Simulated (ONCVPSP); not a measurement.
## Logarithmic derivatives: praseodymium (Pr), ONCV

- Element: Pr (Z = 59)
- Generator: ONCVPSP 4.0.1
- Type: optimised norm-conserving Vanderbilt (ONCV)
- Functional: PBE
- Relativity: scalar-relativistic
- Frozen core: [Kr] 4d10
- Valence charge: 13
- Reference configuration: 4f3 5s2 5p6 6s2
- Partial waves: 5s+6s: rc 2.80 bohr, ncon 4, nbas 7, qcut 4.3 1/bohr, 2 projectors; 5p: rc 1.90 bohr, ncon 3, nbas 6, qcut 4.2 1/bohr, 3 projectors, debl 1.7 Ha; d scattering state at 0.1 Ha: rc 2.50 bohr, ncon 3, nbas 7, qcut 3.3 1/bohr, 2 projectors, debl 1.2 Ha; 4f: rc 1.30 bohr, ncon 3, nbas 8, qcut 14.3 1/bohr, 2 projectors, debl 3.9 Ha
- Local potential: polynomial inside 1.00 bohr (lpopt 3, dvloc0 6 Ha)
- Core correction: Teter function, fcfact 4, rcfact 1.65

In the d channel the program set the typed energies aside and used 0.050, 1.250 Ha.

The phase is arctan(r·R′/R) of the radial function R(r), unwrapped; energies in Ha, scanned from -3 to 5 Ha. A pole is an energy at which the radial function vanishes at the test radius. The pseudo phase is shifted by a multiple of π to meet the all-electron one at the reference energy, and phase errors are pseudo minus all-electron; the curves can meet again beyond the range given. Levels narrower than the energy grid can be missing from the lists of poles. Where the grid stepped over a known ghost or core level, its pole and its step of π were put in at the level’s energy.

| channel | radius (bohr) | reference energy (Ha) | poles, all-electron | poles, pseudo | unbroken range about the reference energy with phases within 0.05 rad | phase error 1 Ha above the reference energy (rad) |
| --- | --- | --- | --- | --- | --- | --- |
| s | 2.84 | -0.13 | -1.37, 1.76 | -1.37, -0.58, 1.76 | -0.6 to 3.1 | +0.001 |
| p | 1.93 | -0.79 | 0.60 | 0.60 | the whole range | +0.000 |
| d | 2.54 | 0.05 | 0.78, 4.92 | 0.78, 5.00 | the whole range | +0.000 |
| f | 1.32 | -0.05 | 0.98 | 0.98 | the whole range | +0.000 |

Note: ghosts flagged at negative energy: s at -15.7 eV; GHOST(+) flagged for p at 267.0 eV, d at 306.3 eV. A true bound ghost makes a file unfit for plane-wave use.

Phases in the p channel:

| E (Ha) | all-electron | pseudo |
| --- | --- | --- |
| -2.98 | 1.170 | 1.170 |
| -2.76 | 1.126 | 1.126 |
| -2.54 | 1.068 | 1.068 |
| -2.32 | 0.988 | 0.988 |
| -2.10 | 0.869 | 0.869 |
| -1.88 | 0.682 | 0.682 |
| -1.66 | 0.377 | 0.377 |
| -1.44 | -0.081 | -0.081 |
| -1.22 | -0.570 | -0.570 |
| -1.00 | -0.920 | -0.920 |
| -0.78 | -1.137 | -1.137 |
| -0.56 | -1.273 | -1.273 |
| -0.34 | -1.366 | -1.366 |
| -0.12 | -1.433 | -1.433 |
| 0.10 | -1.484 | -1.484 |
| 0.32 | -1.526 | -1.526 |
| 0.54 | -1.562 | -1.562 |
| 0.76 | -1.594 | -1.594 |
| 0.98 | -1.623 | -1.623 |
| 1.20 | -1.651 | -1.651 |
| 1.42 | -1.680 | -1.680 |
| 1.64 | -1.709 | -1.709 |
| 1.86 | -1.742 | -1.742 |
| 2.08 | -1.778 | -1.778 |
| 2.30 | -1.822 | -1.822 |
| 2.52 | -1.876 | -1.876 |
| 2.74 | -1.947 | -1.947 |
| 2.96 | -2.047 | -2.047 |
| 3.18 | -2.197 | -2.197 |
| 3.40 | -2.438 | -2.438 |
| 3.62 | -2.829 | -2.829 |
| 3.84 | -3.340 | -3.341 |
| 4.06 | -3.773 | -3.774 |
| 4.28 | -4.047 | -4.048 |
| 4.50 | -4.214 | -4.215 |
| 4.72 | -4.322 | -4.323 |
| 4.94 | -4.396 | -4.398 |

Time and hardware: the ONCVPSP run behind this took 10 s of wall time on one thread (processor not recorded).
